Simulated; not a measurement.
Consider the redistribution: `BN(C)[SiH2]Cl` + `[NH2][GeH2][CH2][SiH3]` → `B[CH2][GeH2][NH2]` + `CN([SiH3])[SiH2]Cl`.

Isolated molecules relaxed with PBE0-D4/def2-TZVP; ΔE leaves out vibrations. CCSD(T)/CBS adds triple-zeta CCSD(T) − MP2 to the extrapolated MP2 energy (def2 sets, frozen cores). For Ge outer-core shells are correlated without core-valence functions, which leaves a few kJ/mol of doubt a bond. Scalar relativity is left out up to krypton. One conformer a species, not always the lowest.

| level | ΔE (kJ/mol) |
| --- | --- |
| HF/def2-QZVPP | 64.9 |
| MP2/def2-QZVPP | 67.9 |

Task: What does CCSD(T)/CBS give? (An estimate is asked.)

Result: The calculation gave: +69.4 kJ/mol. The listed levels differ from it by -4.5, -1.5 kJ/mol.

Largest T1 diagnostic among the species: 0.011.

In def2-TZVPP, CCSD(T) changes the Hartree–Fock value by +5.0 kJ/mol (the triples alone add +0.9 kJ/mol) and MP2 changes it by +3.2 kJ/mol.

CCSD(T)/CBS has its own doubt, a few kJ/mol and more with outer-core shells, so smaller differences from it don't rank the levels.

Wall-clock times of runs on species here (12 to 13 atoms): PBE0-D4/def2-TZVPP single point (4 runs), 1.7 to 4.4 s each; CCSD(T)/def2-TZVPP single point (4 runs), 78 s to 5.2 min each. They ran on 4 threads of various AMD EPYC, Arm Neoverse and Intel Xeon processors. The hosts were shared, so the times are rough. The program was a development build.
